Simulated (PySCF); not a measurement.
CH5NOZn. Atoms are numbered in the order given.

```xyz
9

Zn     0.0568    -0.4087     0.0000
O      0.5070     1.3049     0.0000
C     -0.3504     2.3927     0.0000
H     -1.0132     2.4415    -0.8906
H      0.2371     3.3306     0.0000
H     -1.0132     2.4415     0.8906
N     -0.1097    -2.2134     0.0000
H     -0.5504    -2.6278     0.8181
H     -0.5504    -2.6278    -0.8181
```
Charge 0, spin multiplicity 1.

Coordinates come from a PBE0-D3(BJ)/def2-SVP optimisation. The structure was generated by enumeration; whether it is a known compound was not checked. The values are those of a single conformer.

All values below come from PBE/def2-TZVP in PySCF.

Atomic charges (e):

```csv
atom,Löwdin,Mulliken,IAO,meta-Löwdin
Zn1,0.39,0.40,1.33,1.16
O2,-0.12,-0.38,-0.87,-0.81
C3,-0.43,-0.16,-0.20,-0.12
H4,0.10,0.10,0.11,0.09
H5,0.10,0.11,0.13,0.11
H6,0.10,0.10,0.11,0.09
N7,-0.45,-0.62,-1.12,-0.96
H8,0.15,0.23,0.26,0.23
H9,0.15,0.23,0.26,0.23
```
